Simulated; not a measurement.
`SCBCl` at its PBE0-D4/def2-TZVP geometry, where that method's forces vanish. The species carries charge 0 and has multiplicity 1.

```xyz
8

S     0.6492   -1.6892   -0.2238
C     0.2470   -0.0090    0.3120
B    -0.8057    0.6524   -0.6271
Cl   -1.3327    2.2804   -0.2820
H     1.5385   -1.9727    0.7412
H     1.1413    0.6238    0.3267
H    -0.1515   -0.0063    1.3326
H    -1.2860    0.1207   -1.5796
```

Question: What forces (eV/Å) does r2SCAN-D4/def2-TZVPP give on these atoms in the Gaussian-basis code of the program? (An estimate is asked.)

Answer: Computed: 
```
S1   0.041 -0.185 -0.063
C2  -0.052  0.157  0.031
B3   0.001 -0.101 -0.062
Cl4 -0.031  0.112  0.030
H5   0.013 -0.008  0.012
H6  -0.004  0.005  0.020
H7   0.014  0.014  0.006
H8   0.017  0.006  0.026
```

Wall times of runs on this molecule (8 atoms): PBE0-D4/def2-TZVPP single point, 5 s; PBE0-D4/def2-TZVP vibrational analysis, 2.8 min. They ran on 2 threads of Intel Xeon Platinum 8259CL. The hosts were shared with other jobs. The program was a development build.
